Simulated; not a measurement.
Values are calculated unless marked as measured or tabulated.
Kinetic energies: the exact non-interacting value of the Kohn-Sham orbitals and orbital-free approximations, in hartree. Species: Fr9+ [Xe] 4f14 5d10; Co16+ [Ne] 3s1; Rb+ [Kr]. Code: a radial shooting solver on a logarithmic mesh with Libxc functionals. Model: non-relativistic Kohn-Sham, LDA (Slater exchange, Perdew-Wang correlation), spin-polarised, spherical densities, point nucleus. Every spin shell is full or empty, so the densities are truly spherical. Functionals are evaluated on that one density, not self-consistently.

functional	Fr9+	Co16+	Rb+
exact	22445.5	1253.63	2933.79
Thomas-Fermi	21440	1170.3	2763.1
von Weizsacker	7728.0	720.60	1345.7
TF + vW	29168	1890.9	4108.8
TF + vW/9	22299	1250.3	2912.7
TF + vW/5	22986	1314.4	3032.3
LC94	22454	1258.8	2935.0
APBEK	22459	1260.0	2937.1
Perdew 92	22301	1250.5	2912.9
Thakkar	22269	1255.0	2919.4
Pearson	22266	1238.9	2903.1
LKT	25912	1618.1	3564.8
PG1	25147	1549.6	3431.9
DePristo-Kress	22404	1258.4	2931.5
Ernzerhof	22344	1259.0	2922.5

Time and hardware: 3 timed runs behind this took 0.07 to 0.19 s of wall time each, on one thread (processor not recorded).
